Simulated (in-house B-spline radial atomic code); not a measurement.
Successive ionisation energies of mendelevium; each step leads to the configuration of the next row (after the last: [Xe] 4f14). Dirac energy differences include first-order Breit, QED and recoil terms. NIST's values go from ground level to ground level; the uncertainty of those that are theory runs from under 0.1 % in few-electron ions to several per cent in heavy many-electron ones. Computed with a B-spline radial code for spherical atoms: Dirac-Hartree-Fock, average of the configuration, finite nuclei.

| ion | configuration | ionisation energy (eV) | tabulated value (eV) | computed minus tabulated (eV) | highest orbital | largest mean radius (bohr) |
| --- | --- | --- | --- | --- | --- | --- |
| Md27+ | [Xe] 4f14 5d6 | 801.9 | 794 | 7.9 | 5d5/2 | 0.65553 |
| Md28+ | [Xe] 4f14 5d5 | 837.0 | 828 | 9.0 | 5d5/2 | 0.65045 |
| Md29+ | [Xe] 4f14 5d4 | 872.5 | 885 | -12.5 | 5d5/2 | 0.64547 |
| Md30+ | [Xe] 4f14 5d3 | 908.3 | 920 | -11.7 | 5d5/2 | 0.6406 |
| Md31+ | [Xe] 4f14 5d2 | 944.6 | 958 | -13.4 | 5d5/2 | 0.63583 |
| Md32+ | [Xe] 4f14 5d1 | 981.2 | 994 | -12.8 | 5d5/2 | 0.63116 |

Where a p, d or f electron is removed, the computed value is a mean over both j, so it misses the tabulated one by a part of the spin-orbit splitting; averaging over terms and missing correlation add to the gap, relatively most at low charge.

Timing: 7 timed runs behind this needed 0.72 to 1.9 s of wall time each (median 1 s), on one thread (processor not recorded).
